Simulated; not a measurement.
Input file for In(H)(Me)2(SH2) (C₂H₉InS), SMILES S.[CH3][InH][CH3] (of its parts, which are bonded in the computed structure), neutral, multiplicity 1, PBE0-D3(BJ)/def2-SVP.

Input:
```yaml
crystal:
  periodic: [false, false, false]
  atoms:
    - {symbol: In, position_ang: [-0.08878681, -0.37314668, -0.43399095]}
    - {symbol: H, position_ang: [-1.19884897, -1.60794324, 0.10258277]}
    - {symbol: C, position_ang: [2.07330943, -0.75007586, -0.05940554]}
    - {symbol: H, position_ang: [2.26261976, -1.28392133, 0.87368855]}
    - {symbol: H, position_ang: [2.61053789, 0.20032073, -0.03691947]}
    - {symbol: H, position_ang: [2.48924489, -1.34406984, -0.87195471]}
    - {symbol: C, position_ang: [-0.81471339, 1.24128254, -1.76236153]}
    - {symbol: H, position_ang: [-1.77083861, 1.63320368, -1.41743163]}
    - {symbol: H, position_ang: [-0.93578600, 0.88835249, -2.78611127]}
    - {symbol: H, position_ang: [-0.08107454, 2.04822926, -1.76129087]}
    - {symbol: S, position_ang: [-0.43448949, 0.88604861, 2.07623991]}
    - {symbol: H, position_ang: [-0.50089319, -0.33812659, 2.58664941]}
    - {symbol: H, position_ang: [0.87584831, 0.96412440, 2.28710782]}
basis:
  gaussian:
    orbitals: def2-SVP
hamiltonian:
  xc: pbe0
  dispersion: d3bj
relax: {f_tol: 0.002, max_steps: 200}
```

Program output:

```
[...]
integrals: 0.08 GiB planned
1356 factors; integrals over basis functions are off by at most 3.7e-4 eV
mean field: 0.58 GiB planned
mean field evaluation 160: about -18217.8779 eV, gradient 1.8e-3 eV
mean field -18217.87789969 eV, -669.4946642924 hartree, gradient 1.1e-5 eV, S^2 0.000000; 0 other end points of the search recorded, 0 dependent functions left out
the calculation of the forces begins
reference -18217.87793727 eV, -669.4946656734 hartree; 29, 29 occupied and 88, 88 virtual orbitals, 1356 factors
relax step  24: F+E_penalty+E_count = -18218.11989288 eV  Δ(F+E_penalty+E_count) = -2.701e-5 eV  max|allowed force component| = 1.567e-2 eV/Å  Δτ_max = 0.0234 Å  (22 SCF iters, accepted)
these checks for a lower state are left out or cut short: starts, cluster_reference, orbital_swaps, neighbouring_geometries, increment
integrals: 0.08 GiB planned
1356 factors; integrals over basis functions are off by at most 3.7e-4 eV
mean field: 0.58 GiB planned
mean field -18217.87788172 eV, -669.4946636322 hartree, gradient 7.1e-6 eV, S^2 0.000000; 0 other end points of the search recorded, 0 dependent functions left out
the calculation of the forces begins
reference -18217.87791929 eV, -669.4946650127 hartree; 29, 29 occupied and 88, 88 virtual orbitals, 1356 factors
relax step  25: F+E_penalty+E_count = -18218.11991970 eV  Δ(F+E_penalty+E_count) = -2.682e-5 eV  max|allowed force component| = 2.173e-2 eV/Å  Δτ_max = 0.0241 Å  (28 SCF iters, accepted)
these checks for a lower state are left out or cut short: starts, cluster_reference, orbital_swaps, neighbouring_geometries, increment
integrals: 0.08 GiB planned
1356 factors; integrals over basis functions are off by at most 3.7e-4 eV
mean field: 0.58 GiB planned
mean field -18217.87787365 eV, -669.4946633355 hartree, gradient 2.0e-5 eV, S^2 0.000000; 0 other end points of the search recorded, 0 dependent functions left out
the calculation of the forces begins
reference -18217.87791120 eV, -669.4946647156 hartree; 29, 29 occupied and 88, 88 virtual orbitals, 1356 factors
relax step  26: F+E_penalty+E_count = -18218.11994188 eV  Δ(F+E_penalty+E_count) = -2.218e-5 eV  max|allowed force component| = 2.209e-2 eV/Å  Δτ_max = 0.0171 Å  (22 SCF iters, accepted)
these checks for a lower state are left out or cut short: starts, cluster_reference, orbital_swaps, neighbouring_geometries, increment
integrals: 0.08 GiB planned
1356 factors; integrals over basis functions are off by at most 3.7e-4 eV
mean field: 0.58 GiB planned
mean field -18217.87783487 eV, -669.4946619102 hartree, gradient 7.5e-6 eV, S^2 0.000000; 0 other end points of the search recorded, 0 dependent functions left out
the calculation of the forces begins
reference -18217.87787241 eV, -669.4946632900 hartree; 29, 29 occupied and 88, 88 virtual orbitals, 1356 factors
relax step  27: F+E_penalty+E_count = -18218.11994948 eV  Δ(F+E_penalty+E_count) = -7.601e-6 eV  max|allowed force component| = 1.904e-2 eV/Å  Δτ_max = 0.0218 Å  (28 SCF iters, accepted)
these checks for a lower state are left out or cut short: starts, cluster_reference, orbital_swaps, neighbouring_geometries, increment
integrals: 0.08 GiB planned
1356 factors; integrals over basis functions are off by at most 3.7e-4 eV
mean field: 0.58 GiB planned
mean field -18217.87784407 eV, -669.4946622485 hartree, gradient 7.9e-6 eV, S^2 0.000000; 0 other end points of the search recorded, 0 dependent functions left out
the calculation of the forces begins
reference -18217.87788160 eV, -669.4946636276 hartree; 29, 29 occupied and 88, 88 virtual orbitals, 1356 factors
relax step  28: F+E_penalty+E_count = -18218.11992241 eV  Δ(F+E_penalty+E_count) = +2.707e-5 eV  max|allowed force component| = 4.595e-2 eV/Å  Δτ_max = 0.0330 Å  (27 SCF iters, rejected (line search))
these checks for a lower state are left out or cut short: starts, cluster_reference, orbital_swaps, neighbouring_geometries, increment
integrals: 0.08 GiB planned
1356 factors; integrals over basis functions are off by at most 3.7e-4 eV
mean field: 0.58 GiB planned
mean field evaluation 192: about -18217.8778 eV, gradient 7.2e-4 eV
mean field -18217.87778259 eV, -669.4946599892 hartree, gradient 1.3e-5 eV, S^2 0.000000; 0 other end points of the search recorded, 0 dependent functions left out
the calculation of the forces begins
reference -18217.87782011 eV, -669.4946613681 hartree; 29, 29 occupied and 88, 88 virtual orbitals, 1356 factors
relax step  29: F+E_penalty+E_count = -18218.11995575 eV  Δ(F+E_penalty+E_count) = -6.273e-6 eV  max|allowed force component| = 1.783e-2 eV/Å  Δτ_max = 0.0163 Å  (22 SCF iters, accepted)
these checks for a lower state are left out or cut short: starts, cluster_reference, orbital_swaps, neighbouring_geometries, increment
integrals: 0.08 GiB planned
1356 factors; integrals over basis functions are off by at most 3.7e-4 eV
mean field: 0.58 GiB planned
mean field -18217.87781354 eV, -669.4946611266 hartree, gradient 1.5e-5 eV, S^2 0.000000; 0 other end points of the search recorded, 0 dependent functions left out
the calculation of the forces begins
reference -18217.87785107 eV, -669.4946625057 hartree; 29, 29 occupied and 88, 88 virtual orbitals, 1356 factors
relax step  30: F+E_penalty+E_count = -18218.11997243 eV  Δ(F+E_penalty+E_count) = -1.668e-5 eV  max|allowed force component| = 1.303e-2 eV/Å  Δτ_max = 0.0074 Å  (22 SCF iters, accepted)
these checks for a lower state are left out or cut short: starts, cluster_reference, orbital_swaps, neighbouring_geometries, increment
integrals: 0.08 GiB planned
1356 factors; integrals over basis functions are off by at most 3.7e-4 eV
mean field: 0.58 GiB planned
mean field -18217.87784683 eV, -669.4946623499 hartree, gradient 1.2e-5 eV, S^2 0.000000; 0 other end points of the search recorded, 0 dependent functions left out
the calculation of the forces begins
reference -18217.87788437 eV, -669.4946637293 hartree; 29, 29 occupied and 88, 88 virtual orbitals, 1356 factors
relax step  31: F+E_penalty+E_count = -18218.11998215 eV  Δ(F+E_penalty+E_count) = -9.715e-6 eV  max|allowed force component| = 6.774e-3 eV/Å  Δτ_max = 0.0057 Å  (22 SCF iters, accepted)
these checks for a lower state are left out or cut short: starts, cluster_reference, orbital_swaps, neighbouring_geometries, increment
integrals: 0.08 GiB planned
1356 factors; integrals over basis functions are off by at most 3.7e-4 eV
mean field: 0.58 GiB planned
mean field -18217.87781893 eV, -669.4946613247 hartree, gradient 8.9e-5 eV, S^2 0.000000; 0 other end points of the search recorded, 0 dependent functions left out
the calculation of the forces begins
reference -18217.87785646 eV, -669.4946627038 hartree; 29, 29 occupied and 88, 88 virtual orbitals, 1356 factors
relax step  32: F+E_penalty+E_count = -18218.11998852 eV  Δ(F+E_penalty+E_count) = -6.366e-6 eV  max|allowed force component| = 7.079e-3 eV/Å  Δτ_max = 0.0048 Å  (19 SCF iters, accepted)
these checks for a lower state are left out or cut short: starts, cluster_reference, orbital_swaps, neighbouring_geometries, increment
integrals: 0.08 GiB planned
1356 factors; integrals over basis functions are off by at most 3.7e-4 eV
mean field: 0.58 GiB planned
mean field -18217.87780153 eV, -669.4946606851 hartree, gradient 5.2e-6 eV, S^2 0.000000; 0 other end points of the search recorded, 0 dependent functions left out
the calculation of the forces begins
reference -18217.87783905 eV, -669.4946620641 hartree; 29, 29 occupied and 88, 88 virtual orbitals, 1356 factors
relax step  33: F+E_penalty+E_count = -18218.11999143 eV  Δ(F+E_penalty+E_count) = -2.910e-6 eV  max|allowed force component| = 4.552e-3 eV/Å  Δτ_max = 0.0056 Å  (22 SCF iters, accepted)
these checks for a lower state are left out or cut short: starts, cluster_reference, orbital_swaps, neighbouring_geometries, increment
integrals: 0.08 GiB planned
1356 factors; integrals over basis functions are off by at most 3.7e-4 eV
mean field: 0.58 GiB planned
mean field -18217.87776337 eV, -669.4946592826 hartree, gradient 1.2e-5 eV, S^2 0.000000; 0 other end points of the search recorded, 0 dependent functions left out
the calculation of the forces begins
reference -18217.87780088 eV, -669.4946606614 hartree; 29, 29 occupied and 88, 88 virtual orbitals, 1356 factors
relax step  34: F+E_penalty+E_count = -18218.11999541 eV  Δ(F+E_penalty+E_count) = -3.985e-6 eV  max|allowed force component| = 1.186e-3 eV/Å  Δτ_max = 0.0135 Å  (22 SCF iters, accepted)
these checks for a lower state are left out or cut short: starts, cluster_reference, orbital_swaps, neighbouring_geometries, increment
integrals: 0.08 GiB planned
1356 factors; integrals over basis functions are off by at most 3.7e-4 eV
mean field: 0.58 GiB planned
mean field evaluation 224: about -18217.8537 eV, gradient 3.6e-1 eV
mean field -18217.87773034 eV, -669.4946580689 hartree, gradient 9.1e-6 eV, S^2 0.000000; 0 other end points of the search recorded, 0 dependent functions left out
the calculation of the forces begins
reference -18217.87776785 eV, -669.4946594475 hartree; 29, 29 occupied and 88, 88 virtual orbitals, 1356 factors
relax step  35: F+E_penalty+E_count = -18218.11999703 eV  Δ(F+E_penalty+E_count) = -1.622e-6 eV  max|allowed force component| = 1.659e-3 eV/Å  Δτ_max = 0.0116 Å  (22 SCF iters, accepted)
these checks for a lower state are left out or cut short: starts, cluster_reference, orbital_swaps, neighbouring_geometries, increment
integrals: 0.08 GiB planned
1356 factors; integrals over basis functions are off by at most 3.7e-4 eV
mean field: 0.58 GiB planned
mean field -18217.87772406 eV, -669.4946578381 hartree, gradient 3.6e-5 eV, S^2 0.000000; 0 other end points of the search recorded, 0 dependent functions left out
the calculation of the forces begins
reference -18217.87776157 eV, -669.4946592166 hartree; 29, 29 occupied and 88, 88 virtual orbitals, 1356 factors
relax step  36: F+E_penalty+E_count = -18218.11999733 eV  Δ(F+E_penalty+E_count) = -3.013e-7 eV  max|allowed force component| = 1.681e-3 eV/Å  Δτ_max = 0.0022 Å  (18 SCF iters, accepted)
integrals: 0.08 GiB planned
1356 factors; integrals over basis functions are off by at most 3.7e-4 eV
mean field: 0.58 GiB planned
mean field -18217.87772406 eV, -669.4946578381 hartree, gradient 3.6e-5 eV, S^2 0.000000; 1 other end points of the search recorded, 0 dependent functions left out
the calculation of the forces begins
reference -18217.87776157 eV, -669.4946592166 hartree; 29, 29 occupied and 88, 88 virtual orbitals, 1356 factors
Total energy: -18218.12003485 eV, -669.5035625954 hartree
Atom 0 at    -0.125356    -0.482713    -0.483758 Å, force    -0.000186     0.000271     0.000242 eV/Å
Atom 1 at    -1.252224    -1.774751    -0.149037 Å, force     0.000102     0.000028    -0.000046 eV/Å
Atom 2 at     1.997524    -0.806639    -0.096089 Å, force     0.000523     0.000112    -0.000120 eV/Å
Atom 3 at     2.157867    -1.410850     0.809984 Å, force    -0.000137     0.000175    -0.000319 eV/Å
Atom 4 at     2.532949     0.149267     0.014012 Å, force    -0.000331    -0.000379    -0.000148 eV/Å
Atom 5 at     2.455135    -1.347609    -0.939715 Å, force    -0.000017     0.000026     0.000483 eV/Å
Atom 6 at    -0.739153     1.232386    -1.673304 Å, force     0.000458    -0.000537    -0.000459 eV/Å
Atom 7 at    -1.754790     1.557701    -1.403384 Å, force    -0.000285     0.000219     0.000146 eV/Å
Atom 8 at    -0.745022     0.964792    -2.741759 Å, force    -0.000065     0.000231     0.000165 eV/Å
Atom 9 at    -0.047158     2.077882    -1.542012 Å, force    -0.000076    -0.000021     0.000123 eV/Å
Atom 10 at    -0.557139     0.798922     2.095003 Å, force     0.001681    -0.000783     0.000726 eV/Å
Atom 11 at    -0.065935    -0.238786     2.806410 Å, force    -0.000429     0.001620    -0.000885 eV/Å
Atom 12 at     0.629432     1.444675     2.100452 Å, force    -0.001238    -0.000963     0.000093 eV/Å
Dipole moment:     0.226877     0.220726     0.495711 e Å
```

The calculation finished and met its thresholds.

Cost: about 5 core-minutes (a rough figure).
